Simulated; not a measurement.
The numbers below are computed, except where a source is named.
Mean orbital radii <r> (bohr) of the hassium ion Hs2+, [Rn] 5f14 6d5 7s1, at several levels of relativity; Dirac values are averaged over j with weights 2j + 1. Spin-unpolarised spherical Kohn-Sham, PBE, point nucleus unless stated (finite: rms radius 5.9666 fm), a radial shooting solver on a logarithmic mesh with Libxc functionals. A level marked "c x" has the speed of light scaled by that factor and shares open shells by 2j + 1; other Dirac levels either fill j = l - 1/2 first or share by 2j + 1.

shell  non-rel.  scalar-rel., finite nucleus  Dirac, 2j+1 shares  Dirac, low j first  change of magnitude, last against first (%)
4s       0.2970                       0.2449              0.2439              0.2439                                       -17.88
4p       0.2941                       0.2720              0.2683              0.2683                                        -8.79
4d       0.2857                       0.2808              0.2810              0.2810                                        -1.63
4f       0.2646                       0.2679              0.2686              0.2686                                        +1.50
5s       0.5867                       0.4875              0.4868              0.4868                                       -17.04
5p       0.6025                       0.5601              0.5543              0.5543                                        -8.01
5d       0.6418                       0.6368              0.6385              0.6385                                        -0.51
6s        1.265                        1.024               1.024               1.025                                       -18.98
5f       0.7618                       0.8004              0.8046              0.8053                                        +5.71
6p        1.384                        1.287               1.274               1.276                                        -7.83
6d        1.820                        1.888               1.897               1.911                                        +5.01
7s        3.069                        2.496               2.492               2.505                                       -18.38

Cost: 4 timed runs behind this took 0.08 to 0.12 s of wall time each, on one thread (processor not recorded).
